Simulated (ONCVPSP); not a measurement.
# How hard is this Cm (Z = 96) ONCV potential?

curium (Cm), optimised norm-conserving Vanderbilt (ONCV), made with ONCVPSP 4.0.1 (LDA (Perdew-Zunger), scalar-relativistic). Core [Rn] 5f7, reference 6d1 7s1.5 (charge +0.5). Waves: 7s: rc 3.05 bohr, ncon 4, nbas 7, qcut 1.7 1/bohr, 3 projectors, debl 2.8 Ha; p scattering state at 0.11 Ha: rc 3.45 bohr, ncon 4, nbas 7, qcut 2.1 1/bohr, 2 projectors, debl 2.1 Ha; 6d: rc 4.00 bohr, ncon 5, nbas 9, qcut 4.4 1/bohr, 1 projector. Local part: polynomial inside 2.75 bohr (lpopt 5, dvloc0 0 Ha). Core correction: none.

In the p channel the program set the typed energies aside and used 0.050, 2.150 Ha.

For each optimised wave give the share of its norm inside rc, the residual kinetic energy above qcut (Ha) and the cutoffs (Ha) for errors of 10, 1, 0.1 and 0.01 mHa per electron.

```
         wave  norm inside rc  residual KE  10 mHa  1 mHa  0.1 mHa  0.01 mHa
           7s           0.342      7.5e-03     1.3    4.4     10.6      12.8
s projector 2           0.155      5.8e-01     7.5   14.7     17.3      19.1
s projector 3           0.105      1.1e+00    13.9   24.4     27.8      39.4
p projector 1           0.097      1.6e-04     0.4    1.4      4.6      11.8
p projector 2           0.164      1.4e-01     5.4   11.5     17.3      23.6
           6d           0.820      1.0e-08     3.9    5.3      6.5       7.6
```

The occupied waves need 5.3 Ha and 11 Ha for 1 and 0.1 mHa. The cutoffs count occupied waves only; projector 3 of the s channel, the hardest unoccupied one, needs 24 Ha at the loose tolerance. Note: no bound ghost flagged; GHOST(+) flagged for p at 51.3 eV, s at 108.8 eV.

Timing: the ONCVPSP run behind this needed 5.6 s (wall time) on one thread (processor not recorded).
